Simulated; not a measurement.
Reactions of AlFH$_{3}$NO, SMILES `[NH2][Al]([OH])[F]`.

Isolated molecules relaxed with PBE0-D4/def2-TZVP; ΔE leaves out vibrations. CCSD(T)/CBS adds triple-zeta CCSD(T) − MP2 to the extrapolated MP2 energy (def2 sets, frozen cores). This one scheme is used for every species, atoms too. DFT in def2-TZVPP. Open shells (•) are unrestricted, without spin–orbit coupling. Spin–orbit coupling would lower the free atoms: a little for F. Bonds to Se are less sure, by a few kJ/mol each and by 10 to 20 or more in all where they break to atoms, as the def2 sets lack core-valence functions. Scalar relativity is left out up to krypton. One conformer a species, not always the lowest. Close contacts that the SMILES don't draw, and that count in the energies: Se···Al 2.74 Å in `[OH][Al]([F])[CH2][SeH]`.

```json
{"reaction": "`[NH2][Al]([OH])[F]` + HCl → `[NH2][Al]([F])[Cl]` + H₂O", "r2SCAN-D4 (kcal/mol)": "-7.7", "B2PLYP (kcal/mol)": "-6.7", "PBE0-D4 (kcal/mol)": "-8.6", "CCSD(T)/CBS(def2) (kcal/mol)": "-7.8"}
{"reaction": "`[NH2][Al]([OH])[F]` + `O[SiH3]` → `[NH2][Al]([F])[O][SiH3]` + H₂O", "r2SCAN-D4 (kcal/mol)": "-6.4", "B2PLYP (kcal/mol)": "-6.4", "PBE0-D4 (kcal/mol)": "-6.7", "CCSD(T)/CBS(def2) (kcal/mol)": "-7.3"}
{"reaction": "`[NH2][Al]([OH])[F]` + `N[SiH2]C[SeH]` → `[OH][Al]([F])[CH2][SeH]` + `N[SiH2]N`", "r2SCAN-D4 (kcal/mol)": "3.2", "B2PLYP (kcal/mol)": "4.3", "PBE0-D4 (kcal/mol)": "3.6", "CCSD(T)/CBS(def2) (kcal/mol)": "4.5"}
{"reaction": "`[NH2][Al]([OH])[F]` → `[NH2][Al][OH]`• + F•", "r2SCAN-D4 (kcal/mol)": "155.5", "B2PLYP (kcal/mol)": "157.7", "PBE0-D4 (kcal/mol)": "153.1", "CCSD(T)/CBS(def2) (kcal/mol)": "161.7"}
{"reaction": "`[NH2][Al]([OH])[F]` + `C#CN[SiH3]` → `[NH2][Al]([F])[NH][SiH3]` + `C#CO`", "r2SCAN-D4 (kcal/mol)": "17.9", "B2PLYP (kcal/mol)": "19.1", "PBE0-D4 (kcal/mol)": "17.4", "CCSD(T)/CBS(def2) (kcal/mol)": "18.6"}
{"reaction": "`[NH2][Al]([OH])[F]` + `CCCF` → `[OH][Al]([F])[CH2]CF` + CH₃NH₂", "r2SCAN-D4 (kcal/mol)": "30.3", "B2PLYP (kcal/mol)": "30.5", "PBE0-D4 (kcal/mol)": "28.6", "CCSD(T)/CBS(def2) (kcal/mol)": "31.1"}
{"reaction": "`[NH2][Al]([OH])[F]` + CH₃OH → `C[O][Al]([OH])[F]` + NH₃", "r2SCAN-D4 (kcal/mol)": "-10.4", "B2PLYP (kcal/mol)": "-10.6", "PBE0-D4 (kcal/mol)": "-9.6", "CCSD(T)/CBS(def2) (kcal/mol)": "-10.0"}
{"reaction": "`[NH2][Al]([OH])[F]` + `S=C[SiH2]S` → `[NH2][Al]([OH])[SH]` + `F[SiH2]C=S`", "r2SCAN-D4 (kcal/mol)": "-0.1", "B2PLYP (kcal/mol)": "-0.2", "PBE0-D4 (kcal/mol)": "0.4", "CCSD(T)/CBS(def2) (kcal/mol)": "0.0"}
{"reaction": "`[NH2][Al]([OH])[F]` + H₂O → `[NH2][Al]([OH])[OH]` + H–F", "r2SCAN-D4 (kcal/mol)": "12.1", "B2PLYP (kcal/mol)": "12.2", "PBE0-D4 (kcal/mol)": "11.6", "CCSD(T)/CBS(def2) (kcal/mol)": "11.9"}
{"reaction": "`[NH2][Al]([OH])[F]` + `C[Si](C)(S)S` → `[OH][Al]([F])[SH]` + `C[Si](C)(N)S`", "r2SCAN-D4 (kcal/mol)": "-3.9", "B2PLYP (kcal/mol)": "-3.8", "PBE0-D4 (kcal/mol)": "-3.7", "CCSD(T)/CBS(def2) (kcal/mol)": "-3.4"}
```

Largest T1 diagnostic: 0.015, for `F[SiH2]C=S`.

Wall times of runs on species here (2 to 14 atoms): PBE0-D4/def2-TZVPP single point (27 runs), 0.15 to 4.9 s each on 2 to 4 threads; r2SCAN-D4/def2-TZVPP single point (27 runs), 0.45 to 7 s each on 2 to 4 threads; PBE0-D4/def2-TZVP relaxation (27 runs), 0.65 s to 2.1 min each on 2 to 4 threads; CCSD(T)/def2-TZVPP single point (27 runs), 0.25 s to 15 min each on 2 to 4 threads, plus one NVIDIA H100 GPU for 3 of the runs; PBE0-D4/def2-TZVP vibrational analysis (24 runs), 0.8 s to 6.2 min each on 2 to 4 threads. They ran on various AMD EPYC, Arm Neoverse and Intel Xeon processors (where recorded). Some hosts and some GPUs were shared, and the program was a development build.
